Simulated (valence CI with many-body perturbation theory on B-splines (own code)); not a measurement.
Values are calculated unless marked as measured or tabulated.
Basis-set convergence for At21+

Method: valence CI with perturbative core correlation (CI+MBPT): four valence electrons over a frozen Dirac-Fock core [Kr] 4d10 4f14, a basis of 9 s, 9 p, 8 d, 6 f, 3 g, 1 h functions for each j, with the one-electron correlation potential Σ1, the two-electron term Σ2, the three-electron term Σ3, Breit, model QED; selected CI, second order for the rest, scaled by the run's own slope (own B-spline code, finite nucleus).

No measured spectrum was set against this ion. As an estimate, levels hold to about 250 cm⁻¹ or 0.2 % of their energy and the worst to 1 %, as in measured heavy ions of charge 2 to 7. The list stops below the first excitations out of the core.

The reference run has the lowest level (5s^2 5p1/2^2) J=0 and an ionisation energy of 587.746 eV. Its largest variational space holds 13176 state functions.

Levels are named by their leading jj configuration (3d3/2^4 stands for four electrons in 3d with j = 3/2), which in mixed levels can hold well under half, so a name can repeat and another be missing.

Changed runs:
A. basis 6 s, 6 p, 5 d, 3 f, 1 g
B. basis 5 s, 5 p, 4 d, 2 f

Excitation energies of the reference run in cm⁻¹, and shifts in cm⁻¹:

| Level | Reference | A | B |
| --- | --- | --- | --- |
| (5s^2 5p1/2 5p3/2) J=1 | 293910 | -112 | -302 |
| (5s^2 5p1/2 5p3/2) J=2 | 311598 | -30 | +16 |
| (5s^2 5p3/2^2) J=2 | 619428 | -103 | -173 |
| (5s^2 5p3/2^2) J=0 | 658234 | +13 | +215 |
| Ionisation energy (eV) | 587.746 | -0.040 | -0.107 |

Cost: 3 timed runs behind this took 68 to 92 s of wall time each, on one thread of Arm Neoverse V1. The hosts were shared, so the times are rough.
